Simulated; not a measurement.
All-electron atom: Cm+ in [Rn] 5f6 6d1 7s2 (not the ground configuration). Calculated with a radial shooting solver on a logarithmic mesh with Libxc functionals: Dirac Kohn-Sham, PBE, spin-unpolarised, spherical densities, finite nucleus; open shells fill j = l - 1/2 first; Fermi nuclear charge, rms radius 5.8153 fm.

Normalised radial functions P(r) = r R(r) (large component), r in bohr:

r,6d3/2
0.002538,0.0002
0.003468,0.0004
0.004775,0.0009
0.006524,0.0018
0.008984,0.0038
0.01227,0.0078
0.01677,0.0157
0.02309,0.0309
0.03155,0.0560
0.04344,0.0935
0.05935,0.1332
0.08108,0.1499
0.1117,0.1002
0.1525,-0.0322
0.2101,-0.1811
0.287,-0.1828
0.3921,0.0303
0.54,0.2857
0.7377,0.2675
1.016,-0.0864
1.388,-0.4942
1.896,-0.6926
2.611,-0.6229
3.567,-0.4083
4.912,-0.1836
6.711,-0.0541
9.168,-0.0087

6d3/2: eigenvalue -10.291 eV, 3 radial nodes at r = 0.143, 0.379, 0.954 bohr, <r> = 2.52 bohr, 90 % of the charge inside 3.84 bohr.

The run behind this took 0.28 s (wall time) on one thread of Arm Neoverse N1. The host was shared with other jobs.
